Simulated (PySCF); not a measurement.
Cost against size for one kind of job: GIAO PBE0/pcSseg-1 NMR shielding, non-relativistic, gas phase (PySCF 2.14.0, density-fitted response routines); work: shieldings, ring-centre shieldings, charges and field gradients. Hardware: Arm Neoverse V1, one thread (shared host). The host was shared with other jobs, so the times are rough.

```json
{"species (SMILES)": "C#CC1=C[C@H]1CC", "atoms": "15", "electrons": "50", "basis functions": "159", "SCF cycles": "15", "wall time": "19 s"}
{"species (SMILES)": "FC(F)(F)c1[nH]cc[nH+]1", "atoms": "13", "electrons": "68", "basis functions": "173", "SCF cycles": "14", "wall time": "22 s"}
{"species (SMILES)": "C#CB1C=CBC=C1F", "atoms": "14", "electrons": "60", "basis functions": "178", "SCF cycles": "14", "wall time": "27 s"}
{"species (SMILES)": "C#CB1C=CBC(F)=C1", "atoms": "14", "electrons": "60", "basis functions": "178", "SCF cycles": "15", "wall time": "28 s"}
{"species (SMILES)": "C1C[C@H](C2CC2)[NH2+]1", "atoms": "19", "electrons": "54", "basis functions": "179", "SCF cycles": "12", "wall time": "25 s"}
{"species (SMILES)": "CPc1ccccc1C", "atoms": "20", "electrons": "74", "basis functions": "215", "SCF cycles": "14", "wall time": "41 s"}
{"species (SMILES)": "N[Si@@H]1CC[Si@@H](N[SiH3])O1", "atoms": "20", "electrons": "88", "basis functions": "217", "SCF cycles": "13", "wall time": "?"}
{"species (SMILES)": "Cl[C@@H]1[SiH2]C=C1C1CCC1", "atoms": "20", "electrons": "84", "basis functions": "222", "SCF cycles": "14", "wall time": "51 s"}
{"species (SMILES)": "C[C@H]1C[C@H]([NH][GeH2][NH2])C1", "atoms": "22", "electrons": "90", "basis functions": "230", "SCF cycles": "12", "wall time": "61 s"}
{"species (SMILES)": "CN1CC[N](C)[GeH2][CH2]1", "atoms": "22", "electrons": "90", "basis functions": "230", "SCF cycles": "12", "wall time": "64 s"}
{"species (SMILES)": "NC[C@]12C[C@](B(O)O)(C1)C2", "atoms": "22", "electrons": "76", "basis functions": "230", "SCF cycles": "14", "wall time": "75 s"}
{"species (SMILES)": "N[C@H]1C[CH2][Ge@H]([NH2])[CH2]C1", "atoms": "22", "electrons": "90", "basis functions": "230", "SCF cycles": "11", "wall time": "?"}
{"species (SMILES)": "C=CCN1[SiH2]CN[Si@H]1C", "atoms": "23", "electrons": "86", "basis functions": "237", "SCF cycles": "14", "wall time": "64 s"}
{"species (SMILES)": "C[P@](=O)([O-])C1CCCCC1", "atoms": "24", "electrons": "88", "basis functions": "247", "SCF cycles": "15", "wall time": "63 s"}
```

Question: Estimate the withheld figures.

Answer: `N[Si@@H]1CC[Si@@H](N[SiH3])O1`: 62 s; `N[C@H]1C[CH2][Ge@H]([NH2])[CH2]C1`: 59 s.

Question: Which species took longest, and how many times the shortest run?

Answer: `NC[C@]12C[C@](B(O)O)(C1)C2`, at 75 s: about 3.9 times the shortest (19 s).
